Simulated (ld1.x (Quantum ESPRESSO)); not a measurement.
erbium: excitation energies, all-electron against PAW

erbium (Er), PAW, made with ld1.x (Quantum ESPRESSO) 7.5 (BP86, scalar-relativistic). Core [Kr] 4d10, reference 4f12 5s2 5p6 5d1 6s1 6p0. Waves: 5s (bound): rcut 1.60, rcutus 1.80 bohr; 6s (bound): rcut 1.60, rcutus 1.80 bohr; 5p (bound): rcut 2.00, rcutus 2.30 bohr; 6p (bound, empty): rcut 2.00, rcutus 2.30 bohr; 5d (bound): rcut 2.95, rcutus 3.85 bohr; 5d channel at 1.3 Ry: rcut 2.95, rcutus 3.85 bohr; 4f (bound): rcut 1.00, rcutus 1.40 bohr; 4f channel at 0.2 Ry: rcut 1.00, rcutus 1.40 bohr. Local part: all-electron potential smoothed inside 2.00 bohr (lloc = -1). Core correction: a·sin(br)/r model core, default radius (ld1.x builds one for every PAW set, though the input has nlcc=.false.). Augmentation charge: BESSEL, radius 0.90 bohr.

Energies are relative to the spin-unpolarised reference configuration 4f12 5s2 5p6 5d1 6s1 6p0; without spin polarisation the order of configurations can differ from experiment. Not all tests gave a result: test run stopped at test 6 of 7 (negative rho), 1 before it not solved. Left out of the table: 4f13 5s2 5p6 5d0 6s0 6p0 (solver errors, printed error -5014 eV).

Its overlap operator is not positive definite in a basis up to 400 Ry (lowest eigenvalue s -931.29, p -0.38), so the file is unfit for use: the generalised eigenproblem breaks down once the basis is large enough, and its test numbers describe a broken file.

| valence configuration | charge | ΔE all-electron (eV) | error AE − PS (meV) |
| --- | --- | --- | --- |
| 4f12 5s2 5p6 5d0 6s2 6p0 | 0 | -2.969 | -9.2 |
| 4f12 5s2 5p6 5d0 6s1 6p0 | +1 | 3.587 | -12 |
| 4f12 5s2 5p6 5d0 6s0 6p0 | +2 | 15.555 | -3.4 |
| 4f11 5s2 5p6 5d0 6s0 6p0 | +3 | 41.861 | -312 |

Levels in the configuration 4f11 5s2 5p6 5d0 6s0 6p0:

| level | all-electron (eV) | pseudo (eV) |
| --- | --- | --- |
| 4f | -35.540 | -36.786 |
| 5s | -82.113 | -81.934 |
| 5p | -55.489 | -55.765 |

The ghost test of this file was not conclusive.

Cost: the run behind this took 4.3 s (wall time) on one thread (processor not recorded).
